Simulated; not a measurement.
Reactions of `C=[CH][GeH]([Cl])[Cl]`.

Isolated molecules relaxed with PBE0-D4/def2-TZVP; ΔE leaves out vibrations. CBS: MP2 limit from def2 TZ/QZ plus the TZ coupled-cluster correction, frozen cores. This one scheme is used for every species. Functionals use def2-TZVPP. B3LYP here is the variant with VWN-RPA as its local correlation; programs differ in this. Elements past krypton have def2 core potentials. For Ge, Hf, Se outer-core shells are correlated without core-valence functions, which leaves a few kJ/mol of doubt a bond. Scalar relativity is left out up to krypton. One conformer a species, not always the lowest.

| reaction | B3LYP-D4 (eV) | MP2/CBS(def2) (eV) |
| --- | --- | --- |
| `C=[CH][GeH]([Cl])[Cl]` + NH₃ → `[NH2][GeH]([Cl])[Cl]` + ethylene | -0.12 | -0.09 |
| `C=[CH][GeH]([Cl])[Cl]` + NH₃ → `C=[CH][GeH]([NH2])[Cl]` + HCl | 0.63 | 0.61 |
| `C=[CH][GeH]([Cl])[Cl]` + `N[SiH](O)Cl` → `[OH][GeH]([Cl])[Cl]` + `C=C[SiH](N)Cl` | 0.61 | 0.68 |
| `C=[CH][GeH]([Cl])[Cl]` + `[NH2][Hf]([F])([F])[F]` → `C=[CH][GeH]([NH2])[Cl]` + `[F][Hf]([F])([F])[Cl]` | -0.34 | -0.38 |
| `C=[CH][GeH]([Cl])[Cl]` + `CCCNC` → `C[NH][GeH]([Cl])[Cl]` + `C=CCCC` | -0.57 | -0.61 |
| `C=[CH][GeH]([Cl])[Cl]` + H₂ → `[Cl][GeH2][Cl]` + ethylene | -0.19 | -0.06 |
| `C=[CH][GeH]([Cl])[Cl]` + H₂Se → `[Cl][GeH]([Cl])[SeH]` + ethylene | -0.64 | -0.61 |
| `C=[CH][GeH]([Cl])[Cl]` + HCl → `[Cl][GeH]([Cl])[Cl]` + ethylene | -0.74 | -0.67 |

Give the CCSD(T)/CBS values in the same order. (Estimate.)

The calculation gave: -0.10, 0.59, 0.66, -0.39, -0.58, -0.15, -0.58, -0.67 eV.

Largest T1 diagnostic: 0.016, for `[F][Hf]([F])([F])[Cl]`.

Wall times of runs on species here (2 to 16 atoms): PBE0-D4/def2-TZVPP single point (19 runs), 0.05 to 15 s each; PBE0-D4/def2-TZVP vibrational analysis (17 runs), 0.15 s to 6 min each. They ran on 2 to 4 threads of various AMD EPYC, Arm Neoverse and Intel Xeon processors (where recorded). Some hosts were shared with other jobs. The program was a development build.
